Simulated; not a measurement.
Results of a calculation; reference values are marked as such.
At+, 84 electrons, occupied as [Xe] 4f14 5d(3/2: 4, 5/2: 5) 6s2 6p(1/2: 2, 3/2: 3) (not the ground configuration).

Level of theory: Dirac Kohn-Sham, PBE, spin-unpolarised, spherical densities, finite nucleus; Fermi nuclear charge, rms radius 5.5391 fm (a radial shooting solver on a logarithmic mesh with Libxc functionals).

Energy parts (eV):
part                       energy
total                  -623628.98
kinetic                 735245.03
electron-nucleus      -1584672.78
Hartree                 237090.07
exchange-correlation    -11291.30

Orbitals (lengths in bohr, moments of r in powers of bohr; <r^-3> diverges for s and p1/2; r(max) is where P^2 peaks; r(90%) holds 90 % of the orbital's charge):
orbital	occ.	eigenvalue (eV)	r(90%)	<1/r>	<r^-3>	r(max)
1s1/2	2	-95686.60	0.0281	107.1	-	0.009301
2s1/2	2	-17344.79	0.100	26.67	-	0.05456
2p1/2	2	-16689.44	0.0872	26.64	-	0.03964
2p3/2	4	-14089.78	0.0995	20.80	26570	0.04771
3s1/2	2	-4242.985	0.244	9.767	-	0.1536
3p1/2	2	-3944.085	0.235	9.680	-	0.1428
3p3/2	4	-3358.034	0.259	8.150	6370	0.1590
3d3/2	4	-2868.191	0.233	8.051	1123	0.1231
3d5/2	6	-2744.934	0.239	7.719	901.5	0.1275
4s1/2	2	-1010.825	0.521	4.163	-	0.3440
4p1/2	2	-879.2712	0.527	4.054	-	0.3409
4p3/2	4	-732.9026	0.576	3.526	1601	0.3733
4d3/2	4	-518.8764	0.595	3.335	259.0	0.3632
4d5/2	6	-491.5736	0.610	3.219	202.8	0.3728
4f5/2	6	-212.6805	0.653	2.907	46.56	0.3254
4f7/2	8	-206.1807	0.661	2.863	43.97	0.3298
5s1/2	2	-200.3362	1.12	1.774	-	0.7367
5p1/2	2	-153.1256	1.19	1.658	-	0.7666
5p3/2	4	-122.9996	1.31	1.467	326.7	0.8401
5d3/2	4	-55.2620	1.60	1.215	39.36	0.9438
5d5/2	5	-51.1981	1.66	1.173	30.28	0.9707
6s1/2	2	-29.6526	2.70	0.6936	-	1.680
6p1/2	2	-18.3284	3.21	0.5875	-	1.903
6p3/2	3	-14.6144	3.63	0.5138	38.69	2.133

The highest occupied level is 6p3/2 at -14.614 eV. The electron density at the nucleus is 3.504e+06 e/bohr^3. Summed over all electrons, <r^2> = 65.62 bohr^2, which gives a Langevin (diamagnetic) susceptibility term of -52 x 10^-6 cm^3/mol.

The calculation behind this took 0.24 s of wall time on one thread (processor not recorded).
